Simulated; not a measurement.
Starting geometry of a relaxation: H2Li2, start arrangement: centred triangle, atoms in the order Li-H-Li-H.

```xyz
4

Li     0.0000     0.0000     0.0000
H      1.9239     0.0000     0.0000
Li    -0.9619     1.6661     0.0000
H     -0.9619    -1.6661     0.0000
```
Charge 0, spin multiplicity 1.

Level of theory: Hartree-Fock/6-31G, restricted.

After 11 energy evaluations the energy has fallen by 106.6 kcal/mol and the atoms rearrange to a network that is planar, 4 bonds (2 H with 2 neighbours, 2 Li with 2 neighbours). Against the start: No longer counted as bonds: Li1–Li3 (1.92 → 2.40 Å). Newly counted as bonds: Li1–H2 (1.92 → 1.82 Å), Li1–H4 (1.92 → 1.82 Å), H2–Li3 (3.33 → 1.82 Å), Li3–H4 (3.33 → 1.82 Å). The end point (D2h): minimum.

Final geometry:
```xyz
4

Li     0.6004    -1.0398     0.0000
H      1.1867     0.6851     0.0000
Li    -0.6003     1.0399     0.0000
H     -1.1866    -0.6851     0.0000
```

Bonds are judged by distance (1.2 times the sum of covalent radii, 1.32 for bridging hydrogen, 1.5 where pieces are held stiffly; atoms across a flat four-ring of two O, N, S or halogen bridges, and doubly bridged s-block atoms, are not joined).

The first relaxation and Hessian took roughly 14 core-seconds.
